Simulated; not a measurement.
Reactions of `[OH][SnH2][O][SiH3]`.

Calculated with an electronic-structure code (gas phase, PBE0-D4/def2-TZVP geometries, no zero-point term in ΔE). CCSD(T)/CBS is the MP2 limit (def2-TZVPP, def2-QZVPP) plus CCSD(T) − MP2 in def2-TZVPP, frozen cores. This one scheme is used for every species. def2 core potentials past Kr. For Ge, Se, Sn outer-core shells are correlated without core-valence functions, which leaves a few kJ/mol of doubt a bond. Scalar relativity is left out up to krypton. One conformer a species, not always the lowest.

| reaction | CCSD/CBS(def2) (kJ/mol) | CCSD(T)/CBS(def2) (kJ/mol) |
| --- | --- | --- |
| `[OH][SnH2][O][SiH3]` → `O[SiH2][SnH2][OH]` | 39 | 38 |
| `[OH][SnH2][O][SiH3]` + HCl → `[SiH3][O][SnH2][Cl]` + H₂O | -71 | -70 |
| `[OH][SnH2][O][SiH3]` + `NC#C[SiH3]` → `NC#[C][SnH2][OH]` + disiloxane | -39 | -37 |
| `[OH][SnH2][O][SiH3]` → `[OH][SnH2][OH]` + `[SiH2]` | 339 | 340 |
| `[OH][SnH2][O][SiH3]` + `[CH3][GeH]([CH3])[CH3]` → `[CH3][GeH]([CH3])[SiH3]` + `C[O][SnH2][OH]` | 189 | 187 |
| `[OH][SnH2][O][SiH3]` + `[SiH3]SCS` → `[SiH3][SiH2]SCS` + `[OH][SnH2][OH]` | 104 | 99 |
| `[OH][SnH2][O][SiH3]` + `CCB[SeH]` → `[OH][SnH2][SeH]` + `CCBO[SiH3]` | -88 | -85 |
| `[OH][SnH2][O][SiH3]` + `CC[SiH2][SiH3]` → `[SiH3][O][SnH3]` + `CC[SiH](O)[SiH3]` | -52 | -50 |
| `[OH][SnH2][O][SiH3]` + `O=CC=O` → `O=[CH][SnH2][OH]` + `O=CO[SiH3]` | 48 | 45 |
| `[OH][SnH2][O][SiH3]` + `C=O` → `O=[CH][SnH2][OH]` + silanol | 79 | 77 |

Largest T1 diagnostic: 0.016, for `O=CC=O`.

Wall times of runs on species here (2 to 14 atoms): CCSD(T)/def2-QZVPP single point (5 runs), 0.95 s to 2.5 min each; PBE0-D4/def2-TZVP vibrational analysis (21 runs), 0.8 s to 4 min each. They ran on 2 to 4 threads of various Arm Neoverse and Intel Xeon processors (where recorded). Some hosts were shared with other jobs. The program was a development build.
